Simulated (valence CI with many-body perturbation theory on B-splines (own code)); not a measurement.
Values are calculated unless marked as measured or tabulated.
## From CI to CI+MBPT in Fm XXX

Level of theory: relativistic CI+MBPT: three valence electrons over a frozen Dirac-Fock core [Xe] 4f14, a basis of 9 s, 9 p, 10 d, 8 f, 5 g, 3 h, 1 i functions for each j, with the one-electron correlation potential Σ1, the two-electron term Σ2, the three-electron term Σ3, Breit, model QED; selected CI, second order for the rest (own B-spline code, finite nucleus).

No measured spectrum was set against this ion. As an estimate, large intervals hold to a few tenths of a per cent, small ones and those within an open d or f shell to about a per cent. Only levels of the ground parity were solved; by the run's estimate the other parity begins above the list, which can be wrong where configurations are misplaced.

Each rung adds one term. CI alone is the Dirac-Coulomb CI over the frozen core; QED comes last and gives the full result, which names the levels. Energies are above (5d3/2^3) J=3/2 on the same rung, in cm⁻¹.

Levels are named by their leading jj configuration (3d3/2^4 stands for four electrons in 3d with j = 3/2), which in mixed levels can hold well under half, so a name can repeat and another be missing. Letters in brackets count levels of one name in rising energy.

| Level | CI alone | Σ1 | Σ2 | Σ3 | Breit | QED | Full |
| --- | --- | --- | --- | --- | --- | --- | --- |
| (5d3/2^2 5d5/2) J=5/2 [a] | 137098 | +1515 | +446 | +83 | -2304 | +367 | 137205 |
| (5d3/2^2 5d5/2) J=3/2 | 148951 | +1501 | +22 | +235 | -2220 | +362 | 148851 |
| (5d3/2^2 5d5/2) J=7/2 | 160854 | +1563 | -830 | -88 | -2493 | +373 | 159379 |
| (5d3/2^2 5d5/2) J=9/2 | 162129 | +1542 | -1535 | +29 | -2545 | +366 | 159987 |
| (5d3/2^2 5d5/2) J=1/2 | 160585 | +1514 | -187 | +205 | -2268 | +365 | 160214 |
| (5d3/2^2 5d5/2) J=5/2 [b] | 209286 | +1588 | -1206 | -284 | -2345 | +381 | 207421 |
| (5d3/2 5d5/2^2) J=7/2 [a] | 293583 | +3024 | +847 | +43 | -4606 | +732 | 293622 |
| (5d3/2 5d5/2^2) J=9/2 | 305258 | +3064 | -61 | +98 | -4791 | +738 | 304307 |
| (5d3/2 5d5/2^2) J=3/2 [a] | 312069 | +3031 | +1361 | -89 | -4489 | +734 | 312617 |
| (5d3/2 5d5/2^2) J=1/2 | 318195 | +3044 | +1076 | +149 | -4536 | +737 | 318665 |
| (5d3/2 5d5/2^2) J=5/2 [a] | 322105 | +3000 | -352 | -287 | -4483 | +726 | 320709 |
| (5d3/2 5d5/2^2) J=11/2 | 327260 | +3082 | -1745 | -6 | -4916 | +737 | 324412 |
| (5d3/2 5d5/2^2) J=5/2 [b] | 341379 | +3088 | -405 | -344 | -4644 | +742 | 339817 |
| (5d3/2 5d5/2^2) J=7/2 [b] | 343620 | +3056 | -1327 | -259 | -4682 | +733 | 341142 |
| (5d3/2 5d5/2^2) J=3/2 [b] | 381663 | +3101 | +1074 | -499 | -4514 | +746 | 381570 |
| (5d5/2^3) J=9/2 | 460299 | +4566 | +1268 | -61 | -6983 | +1105 | 460194 |
| (5d5/2^3) J=3/2 | 486310 | +4536 | +1426 | -274 | -6754 | +1100 | 486345 |
| (5d5/2^3) J=5/2 | 507217 | +4528 | +2574 | -549 | -6717 | +1098 | 508151 |

The middle columns are the shifts that each term adds.

How does the ionisation energy move along the ladder, and which term matters most?

CI alone 870.03, + Σ1 872.49, + Σ2 873.70, + Σ3 873.70, + Breit 873.05, + QED 873.14 eV. The largest step is Σ1, 2.45 eV. NIST lists 871 ± 4 eV (theoretical).

Cost: the run behind this took 81 s of wall time on one thread of Arm Neoverse V1. The host was shared with other jobs, which can slow a run.
